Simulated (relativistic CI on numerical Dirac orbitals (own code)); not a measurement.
Sensitivity of the levels of Ra29+ to α and to the nuclear radius

These numbers are calculated, not measured: Dirac-Coulomb-Breit CI, KLI orbitals optimised for each configuration, derivatives by finite differences, unscaled Slater integrals, QED left out (own radial code, finite nucleus).

CI space (outside the closed core [Ar] 3d10 4s2): 4p6.4d10.4f13, 4p6.4d10.4f12.5s, 4p6.4d10.4f11.5s2, 4p6.4d9.4f14, 4p6.4d10.4f12.5p, 4p6.4d10.4f12.5d, 4p5.4d10.4f14, 4p6.4d9.4f12.5s2. Levels of other configurations are missing.

With x = (α/α₀)² − 1 an excitation energy changes as ω = ω₀ + qx; K = 2q/ω₀ is the relative enhancement. Terms are leading LS components, so labels can repeat. The field-shift factor is F = δν/δ⟨r²⟩ for the transition from the lowest level.

Lowest level 4p6.4d10.4f13 2F°_7/2.

```csv
Level,ω₀ (cm⁻¹),q (cm⁻¹),K,F (GHz/fm²)
4p6.4d10.4f13 2F°_5/2,68359,63120,1.85,5.98
4p6.4d10.4f12.5s 4H_13/2,965277,-1.014e+06,-2.1,2410
4p6.4d10.4f12.5s 2H_11/2,977132,-1.009e+06,-2.07,2400
4p6.4d10.4f12.5s 4F_9/2,980744,-1.015e+06,-2.07,2410
4p6.4d10.4f12.5s 2G_7/2,988118,-1.012e+06,-2.05,2400
4p6.4d10.4f12.5s 2D_3/2,1023292,-1.004e+06,-1.96,2410
4p6.4d10.4f12.5s 2D_5/2,1023398,-1.008e+06,-1.97,2410
4p6.4d10.4f12.5s 4H_9/2,1035017,-950000,-1.84,2420
4p6.4d10.4f12.5s 4H_11/2,1035860,-950800,-1.84,2410
4p6.4d10.4f12.5s 4F_7/2,1046740,-950200,-1.82,2420
4p6.4d10.4f12.5s 2G_9/2,1050948,-949200,-1.81,2410
4p6.4d10.4f12.5s 4F_5/2,1055505,-950800,-1.8,2410
4p6.4d10.4f12.5s 2F_7/2,1056781,-947100,-1.79,2410
```

At this charge energies of transitions that change n are usually good to better than 1 %, and those within a shell (Δn = 0) to a few per cent.
